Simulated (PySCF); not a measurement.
H4BCl2N (SMILES ClBCl.N), singlet, at a GFN2-xTB geometry, with bond 7-5 at 1.8 times its length; CASSCF(6,6)/6-31G run with PySCF.

Input for PySCF:
```python
from pyscf import gto, scf, mcscf
import numpy

mol = gto.Mole()
mol.atom = '''
    B     0.54415055    0.22037604   -0.15024044
    H     1.53880737    0.84921353   -0.23333101
    Cl    0.36035092   -0.62582932    1.45864220
    Cl   -0.94336372    1.15815361   -0.64644977
    N     0.57009504   -1.02169358   -1.21891357
    H    -0.31009778   -1.52499588   -1.10032608
    H     1.96339883   -2.15730913   -0.85361352
    H     0.62693727   -0.67116462   -2.17404802
'''
mol.basis = '6-31g'
mol.verbose = 4
mol.build()

mf = scf.RHF(mol)
mf.kernel()
mc = mcscf.CASSCF(mf, 6, 6)
mc.fix_spin_(ss=0.0)
mc.kernel()
occ = numpy.linalg.eigvalsh(mc.fcisolver.make_rdm1(mc.ci, mc.ncas, mc.nelecas))[::-1]
ss = mc.fcisolver.spin_square(mc.ci, mc.ncas, mc.nelecas)[0]
print('natural occupations', occ.round(4), ' <S^2>', round(ss, 4))
```

### Question
What does PySCF print? Leave out banner, timings and long lists.

### Answer

```
PySCF version 2.14.0

[INPUT] verbose = 4
[INPUT] num. atoms = 8
[INPUT] num. electrons = 50
[INPUT] charge = 0
[INPUT] spin (= nelec alpha-beta = 2S) = 0
[INPUT] symmetry False subgroup None
[INPUT] Mole.unit = angstrom
[INPUT] Symbol           X                Y                Z      unit          X                Y                Z       unit  Magmom
[INPUT]  1 B      0.544150550000   0.220376040000  -0.150240440000 AA    1.028295510031   0.416450360016  -0.283913284434 Bohr   0.0
[INPUT]  2 H      1.538807370000   0.849213530000  -0.233331010000 AA    2.907924487762   1.604780992975  -0.440931705268 Bohr   0.0
[INPUT]  3 Cl     0.360350920000  -0.625829320000   1.458642200000 AA    0.680964547535  -1.182646015523   2.756434271733 Bohr   0.0
[INPUT]  4 Cl    -0.943363720000   1.158153610000  -0.646449770000 AA   -1.782699066651   2.188593133076  -1.221613018588 Bohr   0.0
[INPUT]  5 N      0.570095040000  -1.021693580000  -1.218913570000 AA    1.077323490573  -1.930721049426  -2.303412816816 Bohr   0.0
[INPUT]  6 H     -0.310097780000  -1.524995880000  -1.100326080000 AA   -0.585999876036  -2.881824554290  -2.079314938916 Bohr   0.0
[INPUT]  7 H      1.963398830000  -2.157309130000  -0.853613520000 AA    3.710286061991  -4.076723421724  -1.613095769026 Bohr   0.0
[INPUT]  8 H      0.626937270000  -0.671164620000  -2.174048020000 AA    1.184739737582  -1.268317316298  -4.108355339453 Bohr   0.0

nuclear repulsion = 198.813381011501
number of shells = 32
number of NR pGTOs = 152
number of NR cGTOs = 52
basis = 6-31g
ecp = {}

******** <class 'pyscf.scf.hf.RHF'> ********
method = RHF
initial guess = minao
damping factor = 0
level_shift factor = 0
DIIS = <class 'pyscf.scf.diis.CDIIS'>
diis_start_cycle = 1
diis_space = 8
diis_damp = 0
SCF conv_tol = 1e-09
SCF conv_tol_grad = None
SCF max_cycles = 50
direct_scf = True
direct_scf_tol = 1e-13
Set gradient conv threshold to 3.16228e-05
Initial guess from minao.
init E= -1000.53802563193
  HOMO = -0.337447248450695  LUMO = -0.072607385865135  gap/eV = 7.20666
cycle= 1 E= -1000.22718475348  delta_E= 0.311  |g|= 0.385  |ddm|= 2.36
  HOMO = -0.374126937750187  LUMO = -0.100077795110339  gap/eV = 7.45726
cycle= 2 E= -1000.28428522088  delta_E= -0.0571  |g|= 0.161  |ddm|=    1
  HOMO = -0.403020491112137  LUMO = -0.0598623051656495  gap/eV = 9.33781
cycle= 3 E= -1000.29260318627  delta_E= -0.00832  |g|= 0.0594  |ddm|= 0.243
  HOMO = -0.407972054654807  LUMO = -0.0515857062393992  gap/eV = 9.69777
cycle= 4 E= -1000.29386969979  delta_E= -0.00127  |g|= 0.0182  |ddm|= 0.0949
  HOMO = -0.407129901045317  LUMO = -0.0461068118912931  gap/eV = 9.82394
cycle= 5 E= -1000.29406920643  delta_E= -0.0002  |g|= 0.00639  |ddm|= 0.0378
  HOMO = -0.407474129413917  LUMO = -0.0451076825848717  gap/eV = 9.86049
cycle= 6 E= -1000.29409572721  delta_E= -2.65e-05  |g|= 0.000927  |ddm|= 0.0179
  HOMO = -0.407723968313438  LUMO = -0.0448239061264948  gap/eV = 9.87501
cycle= 7 E= -1000.29409662372  delta_E= -8.97e-07  |g|= 0.000277  |ddm|= 0.00302
  HOMO = -0.407651710202527  LUMO = -0.0447884629061226  gap/eV = 9.87401
cycle= 8 E= -1000.2940967063  delta_E= -8.26e-08  |g|= 0.000111  |ddm|= 0.000758
  HOMO = -0.407662712789632  LUMO = -0.0447954761599332  gap/eV = 9.87412
cycle= 9 E= -1000.29409672447  delta_E= -1.82e-08  |g|= 3.51e-05  |ddm|= 0.000397
  HOMO = -0.407660643983077  LUMO = -0.0447999769047058  gap/eV = 9.87394
cycle= 10 E= -1000.29409672629  delta_E= -1.82e-09  |g|= 8.33e-06  |ddm|= 0.000134
  HOMO = -0.407660082686372  LUMO = -0.0448007641805361  gap/eV = 9.87390
cycle= 11 E= -1000.29409672636  delta_E= -6.78e-11  |g|= 2.25e-06  |ddm|= 2.58e-05
  HOMO = -0.407660080976111  LUMO = -0.0448005182220022  gap/eV = 9.87391
Extra cycle  E= -1000.29409672636  delta_E= -5.91e-12  |g|= 9.82e-07  |ddm|= 5.66e-06
converged SCF energy = -1000.29409672636

******** <class 'pyscf.mcscf.mc1step.CASSCF'> ********
CAS (3e+3e, 6o), ncore = 22, nvir = 24
max_cycle_macro = 50
max_cycle_micro = 4
conv_tol = 1e-07
conv_tol_grad = None
orbital rotation max_stepsize = 0.02
orbital rotation threshold for CI restart = 0.01
augmented hessian ah_max_cycle = 30
augmented hessian ah_conv_tol = 1e-12
augmented hessian ah_linear dependence = 1e-14
augmented hessian ah_level shift = 1e-08
augmented hessian ah_start_tol = 2.5
augmented hessian ah_start_cycle = 3
augmented hessian ah_grad_trust_region = 3
kf_trust_region = 3
kf_interval = 4
ci_response_space = 4
ci_grad_trust_region = 3
with_dep4 0
natorb = False
canonicalization = True
sorting_mo_energy = False
ao2mo_level = 2
internal_rotation = False
******** <class 'pyscf.fci.addons.SpinPenaltyFCISolver'> ********
max. cycles = 50
conv_tol = 1e-08
davidson only = True
linear dependence = 1e-12
level shift = 0.001
max iter space = 12
nroots = 1
pspace_size = 400
spin = None
CASCI E = -1000.29431120747  S^2 = 0.0000000
Set conv_tol_grad to 0.000316228
macro iter   1 ( 12 JK    3 micro), CASSCF E = -1000.29482245532  dE = -5.11247855e-04  S^2 = 0.0000000
               |grad[o]|=0.00138  |grad[c]|=0.0081  |ddm|=0.00857  |maxRot[o]|=0.065
macro iter   2 (  7 JK    2 micro), CASSCF E = -1000.29624463609  dE = -1.42218077e-03  S^2 = 0.0000000
               |grad[o]|=0.00379  |grad[c]|=0.0045  |ddm|=0.0172  |maxRot[o]|=0.0698
macro iter   3 ( 21 JK    4 micro), CASSCF E = -1000.32780196647  dE = -3.15573304e-02  S^2 = 0.0000000
               |grad[o]|=0.00958  |grad[c]|=0.0339  |ddm|=0.144  |maxRot[o]|=0.302
macro iter   4 ( 21 JK    4 micro), CASSCF E = -1000.34841786435  dE = -2.06158979e-02  S^2 = 0.0000000
               |grad[o]|=0.0572  |grad[c]|=0.0388  |ddm|=0.072  |maxRot[o]|=0.215
macro iter   5 ( 21 JK    4 micro), CASSCF E = -1000.35387269417  dE = -5.45482982e-03  S^2 = 0.0000000
               |grad[o]|=0.0324  |grad[c]|=0.0146  |ddm|=0.0351  |maxRot[o]|= 0.31
macro iter   6 ( 21 JK    4 micro), CASSCF E = -1000.36195318930  dE = -8.08049513e-03  S^2 = 0.0000000
               |grad[o]|=0.0215  |grad[c]|=0.0525  |ddm|=0.0486  |maxRot[o]|=0.266
macro iter   7 ( 21 JK    4 micro), CASSCF E = -1000.37641687381  dE = -1.44636845e-02  S^2 = 0.0000000
               |grad[o]|=0.0207  |grad[c]|=0.0336  |ddm|=0.0336  |maxRot[o]|=0.298
macro iter   8 ( 21 JK    4 micro), CASSCF E = -1000.39193648363  dE = -1.55196098e-02  S^2 = 0.0000000
               |grad[o]|=0.0223  |grad[c]|=0.0426  |ddm|=0.0367  |maxRot[o]|=0.245
macro iter   9 ( 21 JK    4 micro), CASSCF E = -1000.39985307381  dE = -7.91659018e-03  S^2 = 0.0000000
               |grad[o]|=0.0221  |grad[c]|=0.0243  |ddm|=0.0135  |maxRot[o]|=0.158
macro iter  10 ( 20 JK    4 micro), CASSCF E = -1000.40159002793  dE = -1.73695412e-03  S^2 = 0.0000000
               |grad[o]|=0.0148  |grad[c]|=0.0264  |ddm|=0.00858  |maxRot[o]|=0.0691
macro iter  11 ( 20 JK    4 micro), CASSCF E = -1000.40204593656  dE = -4.55908631e-04  S^2 = 0.0000000
               |grad[o]|=0.00847  |grad[c]|=0.0216  |ddm|=0.00511  |maxRot[o]|=0.0308
macro iter  12 ( 21 JK    4 micro), CASSCF E = -1000.40200534795  dE =  4.05886103e-05  S^2 = 0.0000000
               |grad[o]|=0.00709  |grad[c]|=0.0222  |ddm|=0.00611  |maxRot[o]|=0.0138
macro iter  13 ( 21 JK    4 micro), CASSCF E = -1000.40287617065  dE = -8.70822701e-04  S^2 = 0.0000000
               |grad[o]|=0.00758  |grad[c]|=0.0163  |ddm|=0.00549  |maxRot[o]|=0.0479
macro iter  14 ( 18 JK    4 micro), CASSCF E = -1000.40363518429  dE = -7.59013645e-04  S^2 = 0.0000000
               |grad[o]|=0.00549  |grad[c]|=0.00574  |ddm|=0.00129  |maxRot[o]|=0.0764
macro iter  15 ( 13 JK    4 micro), CASSCF E = -1000.40372181506  dE = -8.66307672e-05  S^2 = 0.0000000
               |grad[o]|=0.00251  |grad[c]|=0.00262  |ddm|=0.000898  |maxRot[o]|=0.031
macro iter  16 (  9 JK    3 micro), CASSCF E = -1000.40372544412  dE = -3.62906133e-06  S^2 = 0.0000000
               |grad[o]|=0.0011  |grad[c]|=5.87e-05  |ddm|=0.000295  |maxRot[o]|=0.00384
macro iter  17 (  3 JK    1 micro), CASSCF E = -1000.40372544781  dE = -3.68333986e-09  S^2 = 0.0000000
               |grad[o]|=3.36e-05  |grad[c]|=2.95e-05  |ddm|=2.02e-05  |maxRot[o]|=0.000136
1-step CASSCF converged in  17 macro (291 JK  61 micro) steps
CASSCF canonicalization
Density matrix diagonal elements [1.85040307 1.96038229 1.96704789 0.17614568 0.02298105 0.02304002]
CASSCF energy = -1000.40372544781
CASCI E = -1000.40372544781  E(CI) = -11.8418435747624  S^2 = 0.0000000
natural occupations [1.9794 1.9754 1.8263 0.1739 0.023  0.022 ]  <S^2> 0.0
```
